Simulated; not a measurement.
Cm-, configuration [Rn] 5f7 6d2 7s2. Calculated with a radial shooting solver on a logarithmic mesh with Libxc functionals: scalar-relativistic Kohn-Sham, r2SCAN, spin-unpolarised, spherical densities, finite nucleus; meta-GGA in the generalised Kohn-Sham scheme; Fermi nuclear charge, rms radius 5.8153 fm; hard spherical wall at 5 bohr.

Normalised radial functions P(r) = r R(r), r in bohr:

```
   r/bohr * 6s, o 7p (the largest magnitude, 1.03, reaches the edge; | marks zero, & curves that meet)
 0.001937                             o  *
 0.002584                             o  *
 0.003446                             o   *
 0.004633                             o   *
 0.006179                             |o *
 0.008308                             |o *
  0.01108                             |o*
  0.01478                             * o
  0.01987                          *  | o
   0.0265                        *    |  o
  0.03563                        *    | o
  0.04752                          *  |o
  0.06338                            o|*
  0.08522                          o  |      *
   0.1137                          o  |      *
   0.1516                            o*
   0.2038                    *        |   o
   0.2718                    *        |    o
   0.3655                             o    *
   0.4875                       o     |              *
   0.6501                       o     |      *
   0.8741              *              |  o
    1.166  *                          |          o
    1.555      *                      |         o
    2.091                 *         o |
    2.788              o          *   |
    3.749          o                 *|
        5                             &
```

6s: eigenvalue -43.237 eV, 5 radial nodes at r = 0.0142, 0.0591, 0.152, 0.333, 0.718 bohr, <r> = 1.36 bohr, 90 % of the charge inside 1.93 bohr. 7p (empty): eigenvalue 16.961 eV, 5 radial nodes at r = 0.0562, 0.159, 0.363, 0.799, 2.01 bohr, <r> = 3.13 bohr, 90 % of the charge inside 4.14 bohr.

Run time: the calculation behind this took 0.17 s of wall time on one thread (processor not recorded).
